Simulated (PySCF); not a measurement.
H₅GaO₃, singlet, geometry from GFN2-xTB (such geometries of metal compounds can be far from the true shape). Base run: M062X/6-31G (PySCF).

The PySCF input:
```python
from pyscf import gto, scf, dft, solvent

mol = gto.Mole()
mol.atom = '''
    Ga    0.361699   -0.190119   -0.169204
    H     1.149336   -1.429324   -0.513245
    O     0.753723    0.744913    1.270643
    H     1.572757    1.138312    1.549493
    O    -0.543833    0.665479   -1.413828
    H    -0.262283    1.025974   -2.246960
    O    -1.485759   -0.714735    0.739300
    H    -2.070455   -0.223938    0.144921
    H    -1.395074   -0.182593    1.542194
'''
mol.basis = '6-31g'
mol.charge = 0
mol.spin = 0
mol.verbose = 3
mol.build()

mf = dft.RKS(mol)
mf.xc = 'm062x'
mf.kernel()
```

Base: dipole (D) 1.18; HOMO-LUMO gap (eV) 10.04.

A changed run: ΔE vs base (kcal/mol) -4.03; dipole (D) 1.32; HOMO-LUMO gap (eV) 10.21.

Task: What was changed between the two runs?
(A) model = ddCOSMO; solvent = dichloromethane
(B) model = IEF-PCM; solvent = tetrahydrofuran
(C) model = C-PCM; solvent = dichloromethane
(D) model = IEF-PCM; solvent = dichloromethane; r_probe = 0.5
(E) model = IEF-PCM; solvent = toluene

Result: D, model = IEF-PCM; solvent = dichloromethane; r_probe = 0.5

The base is the gas phase, so ΔE is the electrostatic part of solvation at a fixed geometry, without cavity and dispersion terms.
